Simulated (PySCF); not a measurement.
From a computed spectrum to the compound

A species of 8 atoms with charge 2 has these harmonic modes (BP86, small Gaussian bases with core potentials, PySCF 2.14.0):

```
cm⁻¹  km/mol  symmetry
  50     4.3       a''
 115    22.4       a''
 246    12.2        a'
 349    30.9        a'
 468     2.9        a'
 572     1.2       a''
 723   131.0        a'
 912     1.1        a'
 944    20.7        a'
 984    21.8       a''
1241   214.3        a'
1294    49.5        a'
1341    23.9       a''
1354    99.5        a'
1456   444.3        a'
2934   153.5        a'
2994    45.4       a''
3116    26.1        a'
```

Which species is it, and in which structure?

[Ce(MeCOO)]2+ (singlet in the valence; each metal's 4f electrons, 1 of them, lie in its core potential, out of spins and levels):
```xyz
8

Ce    0.0088    0.0000   -0.7899
O     1.0842    0.0000    1.1579
O    -1.1155    0.0000    1.1371
C    -0.0250    0.0000    1.8758
C    -0.0370    0.0000    3.3381
H    -1.0675    0.0000    3.7376
H     0.5401   -0.8817    3.7077
H     0.5401    0.8817    3.7077
```
Ideal gas at 298.15 K and 1 bar: S = 348.0 J/(mol K), Cp = 85.4 J/(mol K), H − H(0 K) = 18.1 kJ/mol (rigid rotor, harmonic modes, spin degeneracy alone, that of the 4f electrons in the core included; the modes under 60 cm⁻¹ make these uncertain). An lcecp potential fixes the number of 4f electrons, so in runs with it no electron can move into or out of that shell.
 Other answers can fit too; this one was computed.

The PySCF run behind this (8 atoms in its input) needed 2.8 min (wall time) on 2 threads of Arm Neoverse V1. The host was shared, so the time is rough.
